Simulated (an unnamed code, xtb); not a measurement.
## Relative energy of two isomers of C5H9BNP

Structure I is `C#C/C=C(\C)B(N)P`, a singlet and structure II is `[PH3+][BH2-]c1ccccn1`, a singlet. Both are isolated molecules in the gas phase, relaxed with PBE-D3(BJ)/def2-SVP; the shapes shown needn't be the lowest conformers.

I (Å):

```xyz
17

C    -0.5346   -3.2222   -2.8727
C    -0.0521   -2.3329   -2.1755
C     0.5335   -1.3281   -1.3611
C     0.0408   -0.0637   -1.1619
C    -1.2307    0.3877   -1.8353
B     0.8223    0.9402   -0.2352
N     0.4806    2.3046   -0.2490
P     2.3371    0.3263    0.8344
H    -0.9594   -4.0040   -3.4861
H     1.4794   -1.6143   -0.8630
H    -1.9651    0.7676   -1.0929
H    -1.7124   -0.4218   -2.4174
H    -1.0299    1.2286   -2.5364
H     0.9338    3.0094    0.3323
H    -0.2379    2.6887   -0.8661
H     1.5738   -0.5358    1.6963
H     2.3486    1.4192    1.7727
```

II (Å):

```xyz
17

C    -0.7815   -0.6146   -1.3628
C    -0.1981    0.6146   -1.7483
C     0.7705    0.6417   -2.7581
C     1.1482   -0.5628   -3.3750
C     0.5293   -1.7436   -2.9434
B    -1.8973   -0.7883   -0.2256
N    -0.4007   -1.7728   -1.9744
P    -2.2010   -2.7193   -0.2607
H    -3.1844   -3.1461    0.6919
H    -1.1401   -3.6059    0.0734
H    -2.7216   -3.3297   -1.4353
H    -3.0013   -0.2959   -0.4622
H    -1.5431   -0.5506    0.9300
H    -0.5125    1.5435   -1.2484
H     1.2315    1.5936   -3.0663
H     1.9055   -0.5871   -4.1727
H     0.7944   -2.7149   -3.3996
```

**Question.** Which of the two would you expect CCSD(T)/def2-SVP + ΔMP2/def2-TZVPP electronic energies to favour?

**Answer.** Structure II; the calculation gives E(II) − E(I) = −5.3 kcal/mol.

Level by level:

```tsv
level	geometry	E(II) − E(I) (kcal/mol)	departure from the last row (kcal/mol)	job, with rough time for the two
PBE-D3(BJ)/def2-SVP	PBE-D3(BJ)/def2-SVP	−14.4	−9.1	optimisation, 37 s
HF/def2-SVP	PBE-D3(BJ)/def2-SVP	−3.9	+1.4	part of the CCSD(T) run
MP2/def2-SVP	PBE-D3(BJ)/def2-SVP	−9.2	−3.9	part of the CCSD(T) run
CCSD(T)/def2-SVP	PBE-D3(BJ)/def2-SVP	−6.5	−1.3	single point
CCSD(T)/def2-SVP + ΔMP2/def2-TZVPP	PBE-D3(BJ)/def2-SVP	−5.3		single point, 2.4 min
```

As drawn, II has 4 C∷C, 2 C∷N, 1 P–H, 2 B–H in place of 1 C≡C, 2 C–C, 1 C=C, 1 B–N, 1 C–H, 2 N–H (∷ is an aromatic bond). Structure I has no ring, II a 6-membered ring (with an aromatic ring).

None of the levels shown reverses the order. The largest departure from CCSD(T)/def2-SVP + ΔMP2/def2-TZVPP is that of PBE-D3(BJ)/def2-SVP, 9.1 kcal/mol. Levels run at GFN2-xTB geometries aren't shown. The last row adds to CCSD(T) the change of the MP2 difference between the two basis sets, here +1.3 kcal/mol.

With thermal terms from frequencies at re-optimised GFN2-xTB minima (ideal gas, soft modes damped towards free rotors, one conformer each, 298.15 K, 1 atm): the zero-point term adds −0.4 kcal/mol; ΔH is −7.4 and ΔG −3.3 kcal/mol.

The correlated steps freeze 12 core orbitals. Programs: unnamed code, xtb 6.7.1; the last row on 4 threads of Arm Neoverse V1 on a shared host.

Wall times with 17 atoms in the input: unnamed code (10 runs), 0.24 to 55 s each. They ran on 4 threads of Arm Neoverse V1. The times give a sense of scale. The machines were shared, and the unnamed code was a development build.
